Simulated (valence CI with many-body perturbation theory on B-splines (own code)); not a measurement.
**Forbidden lines of Sg XXV**

Method: valence CI with perturbative core correlation (CI+MBPT): four valence electrons over a frozen Dirac-Fock core [Xe] 4f14 5d10, radial functions for each j: 7 s, 7 p, 7 d, 7 f, 4 g, 2 h, with the one-electron correlation potential Σ1 (screened to all orders), the two-electron term Σ2, the three-electron term Σ3, Breit, model QED; selected single and double excitations, second order for the rest, scaled by the run's own slope (own B-spline code, finite nucleus).

No measured levels were compared; by estimate terms of the open shell hold to a few per cent of their energy, and close levels can change places; configurations with another count of f electrons can be misplaced by thousands of cm⁻¹. The start configuration was taken from a lighter ion of the sequence.

Lines 1 to 50 of 67 in falling wavelength, among levels below 40.120 eV, chosen from the decays that carry over 1 % of a level's rate. Wavelengths and rates use the calculated energies, so an error of 2000 cm⁻¹ moves a line at 7741 Å by 15 % and its rate by three times that or more. Electric multipoles are in the length gauge, E1 and E2 with the static RPA response of the core. S is in atomic units (e²a₀⁴ for E2 and M2, e²a₀⁶ for E3), for M1 in squared Bohr magnetons. Weak lines are less certain than strong ones. Lines between different terms over intervals too small for the method are left out, as are lines whose strength nearly cancels.

Levels are named by their leading jj configuration (3d3/2^4 stands for four electrons in 3d with j = 3/2), which in mixed levels can hold well under half, so a name can repeat and another be missing. Letters in brackets count levels of one name in rising energy.

```tsv
λ vac (Å)	Upper	Lower	Type	A (s⁻¹)	S (a.u.)
10820	(5f5/2 5f7/2 6s^2) J=1	(5f5/2 5f7/2 6s^2) J=2	M1	8.52e+00	1.20e+00
9258	(5f5/2^3 6s) J=5	(5f5/2^3 6s) J=4	M1	4.32e+01	1.40e+01
7741	(5f5/2^2 5f7/2 6s) J=8	(5f5/2^2 5f7/2 6s) J=7 [a]	M1	5.03e+01	1.47e+01
7665	(5f5/2^2 6s^2) J=2	(5f5/2^2 6s^2) J=4	E2	1.55e-03	1.84e-01
5397	(5f5/2^2 5f7/2 6s) J=7 [a]	(5f5/2^2 5f7/2 6s) J=6 [a]	M1	2.56e+02	2.24e+01
5248	(5f5/2 5f7/2 6s^2) J=2	(5f5/2 5f7/2 6s^2) J=3	M1	5.24e+01	1.40e+00
4800	(5f5/2 5f7/2^2 6s) J=8 [b]	(5f5/2 5f7/2^2 6s) J=7 [b]	M1	5.37e+01	3.74e+00
4388	(5f5/2 5f7/2^2 6s) J=8 [a]	(5f5/2^2 5f7/2 6s) J=7 [b]	M1	1.05e+02	5.62e+00
4210	(5f5/2 5f7/2 6s^2) J=6	(5f5/2 5f7/2 6s^2) J=5	M1	1.64e+02	5.89e+00
4000	(5f5/2 5f7/2^2 6s) J=9	(5f5/2 5f7/2^2 6s) J=8 [a]	M1	1.49e+02	6.72e+00
3639	(5f5/2^2 5f7/2 6s) J=4 [c]	(5f5/2^3 6s) J=3	M1	5.84e+02	9.40e+00
3452	(5f5/2 5f7/2 6s^2) J=1	(5f5/2^2 6s^2) J=0	M1	3.48e+02	1.59e+00
3353	(5f5/2 5f7/2^2 6s) J=6 [a]	(5f5/2^2 5f7/2 6s) J=6 [b]	M1	1.66e+02	3.01e+00
3236	(5f5/2^2 5f7/2 6s) J=6 [a]	(5f5/2^3 6s) J=5	M1	1.33e+03	2.17e+01
3223	(5f5/2^3 5f7/2) J=5 [a]	(5f5/2^4) J=4	M1	1.27e+03	1.74e+01
3199	(5f5/2 5f7/2^2 6s) J=8 [a]	(5f5/2^2 5f7/2 6s) J=8	M1	4.75e+02	9.80e+00
3193	(5f7/2^2 6s^2) J=6	(5f5/2 5f7/2 6s^2) J=6	M1	2.41e+02	3.78e+00
3181	(5f7/2^3 6s) J=8	(5f5/2 5f7/2^2 6s) J=7 [b]	M1	2.95e+01	5.98e-01
3093	(5f5/2 5f7/2^2 6s) J=8 [b]	(5f5/2 5f7/2^2 6s) J=8 [a]	M1	9.91e+01	1.85e+00
3081	(5f5/2^2 5f7/2 6s) J=2 [a]	(5f5/2^3 6s) J=1	M1	4.01e+02	2.17e+00
3012	(5f5/2 5f7/2^2 6s) J=7 [a]	(5f5/2^2 5f7/2 6s) J=7 [a]	M1	2.39e+02	3.63e+00
2917	(5f5/2 5f7/2^2 6s) J=7 [b]	(5f5/2^2 5f7/2 6s) J=7 [b]	M1	5.03e+02	6.94e+00
2779	(5f5/2^2 5f7/2^2) J=7 [a]	(5f5/2^3 5f7/2) J=6 [a]	M1	1.00e+03	1.20e+01
2760	(5f5/2^2 6s^2) J=0	(5f5/2^2 6s^2) J=2	E2	9.73e-01	1.39e-01
2710	(5f5/2 5f7/2 6s^2) J=3	(5f5/2^2 6s^2) J=2	M1	9.45e+02	4.88e+00
2643	(5f5/2 5f7/2^2 6s) J=6 [a]	(5f5/2^2 5f7/2 6s) J=5 [b]	M1	1.30e+02	1.15e+00
2619	(5f7/2^2 6s^2) J=2	(5f5/2 5f7/2 6s^2) J=1	M1	3.71e+02	1.24e+00
2512	(5f5/2 5f7/2^3) J=10	(5f5/2^2 5f7/2^2) J=10	M1	4.56e+02	5.63e+00
2505	(5f5/2^2 5f7/2 6s) J=7 [b]	(5f5/2^2 5f7/2 6s) J=6 [a]	M1	9.50e+01	8.31e-01
2416	(5f5/2 5f7/2^2 6s) J=5 [a]	(5f5/2^2 5f7/2 6s) J=5 [b]	M1	8.88e+02	5.11e+00
2371	(5f5/2 5f7/2 6s^2) J=5	(5f5/2^2 6s^2) J=4	M1	1.63e+03	8.84e+00
2335	(5f5/2^2 5f7/2 6s) J=3 [b]	(5f5/2^3 6s) J=2 [a]	M1	6.83e+02	2.26e+00
2329	(5f7/2^3 6s) J=8	(5f5/2 5f7/2^2 6s) J=8 [a]	M1	7.15e+02	5.69e+00
2309	(5f5/2 5f7/2^2 6s) J=8 [b]	(5f5/2 5f7/2^2 6s) J=7 [a]	M1	2.77e+02	2.15e+00
2274	(5f5/2^2 5f7/2^2) J=6 [a]	(5f5/2^3 5f7/2) J=5 [a]	M1	2.52e+03	1.43e+01
2263	(5f5/2 5f7/2^2 6s) J=8 [a]	(5f5/2^2 5f7/2 6s) J=7 [a]	M1	6.25e+02	4.57e+00
2195	(5f5/2^2 5f7/2^2) J=9	(5f5/2^3 5f7/2) J=8	M1	1.07e+03	7.97e+00
2190	(5f7/2^2 6s^2) J=4	(5f5/2 5f7/2 6s^2) J=3	M1	1.11e+03	3.89e+00
2185	(5f7/2^2 6s^2) J=4	(5f5/2 5f7/2 6s^2) J=4	M1	9.35e+02	3.26e+00
2181	(5f5/2^2 5f7/2 6s) J=5 [a]	(5f5/2^3 6s) J=4	M1	1.56e+03	6.59e+00
2124	(5f5/2 5f7/2^2 6s) J=7 [b]	(5f5/2^2 5f7/2 6s) J=6 [b]	M1	8.51e+02	4.53e+00
2109	(5f7/2^2 6s^2) J=2	(5f5/2 5f7/2 6s^2) J=2	M1	1.36e+03	2.36e+00
2065	(5f5/2 5f7/2^2 6s) J=6 [b]	(5f5/2^2 5f7/2 6s) J=5 [b]	M1	9.47e+02	4.02e+00
2006	(5f5/2 5f7/2 6s^2) J=4	(5f5/2^2 6s^2) J=4	M1	5.63e+02	1.52e+00
2002	(5f5/2 5f7/2 6s^2) J=3	(5f5/2^2 6s^2) J=4	M1	5.65e+01	1.18e-01
1999	(5f5/2^2 5f7/2 6s) J=5 [b]	(5f5/2^3 6s) J=5	M1	9.17e+02	2.99e+00
1933	(5f5/2 5f7/2^2 6s) J=7 [a]	(5f5/2^2 5f7/2 6s) J=6 [a]	M1	2.03e+03	8.14e+00
1930	(5f5/2^2 5f7/2 6s) J=0	(5f5/2^3 6s) J=1	M1	7.06e+02	1.88e-01
1894	(5f5/2 5f7/2^2 6s) J=6 [a]	(5f5/2^2 5f7/2 6s) J=5 [a]	M1	2.44e+03	8.00e+00
1872	(5f7/2^2 6s^2) J=4	(5f5/2 5f7/2 6s^2) J=5	M1	1.46e+02	3.18e-01
```

Cost: the calculation behind this took 4.5 min on one thread of Intel Xeon at 2.3 GHz. The host was shared with other jobs, which can slow a run.
